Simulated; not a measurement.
All-electron atom: Bk LIII in [Kr] 4d9 (the NIST ground configuration). All-electron calculation, scalar-relativistic Kohn-Sham, PBEsol, spin-unpolarised, spherical densities, point nucleus. Program: a radial shooting solver on a logarithmic mesh with Libxc functionals.

Local quantities along the radius. ELF = 1/(1 + alpha^2) is the electron localisation function; alpha = (tau - tau_W)/tau_unif compares the Pauli kinetic energy density with that of the uniform gas; r v_xc is r times the local exchange-correlation potential (hartree bohr). tau is taken from the large components.

r (bohr)     ELF    alpha   r v_xc
0.0006575  1.000  0.01625  -0.1305
0.0008358  1.000  0.01811  -0.1455
0.001054   1.000  0.02045  -0.1639
0.00134    0.999  0.02372  -0.1873
0.001703   0.999  0.02830  -0.2153
0.002165   0.999  0.03493  -0.2478
0.002753   0.998  0.04498  -0.2844
0.003472   0.996  0.06031  -0.3230
0.004413   0.993  0.08681  -0.3646
0.00561    0.982   0.1343  -0.4059
0.007132   0.952   0.2251  -0.4435
0.009067   0.859   0.4052  -0.4743
0.01153    0.644   0.7441  -0.4970
0.01454    0.411    1.196  -0.5164
0.01848    0.337    1.402  -0.5546
0.02349    0.462    1.080  -0.6407
0.02986    0.665   0.7096  -0.7536
0.03796    0.746   0.5831  -0.8466
0.04788    0.650   0.7343  -0.8901
0.06086    0.411    1.197  -0.8977
0.07737    0.391    1.248  -0.9667
0.09836    0.636   0.7571   -1.129
0.125      0.737   0.5979   -1.207
0.1577     0.474    1.052   -1.113
0.2005     0.230    1.830   -1.017
0.2548     0.641   0.7483   -1.234
0.324      0.806   0.4902   -1.277
0.4118     0.649   0.7352  -0.9897
0.5194     0.199    2.005  -0.5970
0.6603     0.008    10.92  -0.4258
0.8394     0.000    131.8  -0.1458

On this mesh the ELF has minima near r = 0.018, 0.069, 0.20 bohr, which separate the shells, and maxima near 0.038 (0.75), 0.13 (0.74), 0.32 (0.81).

Cost: the calculation behind this took 0.11 s (wall time) on one thread (processor not recorded).
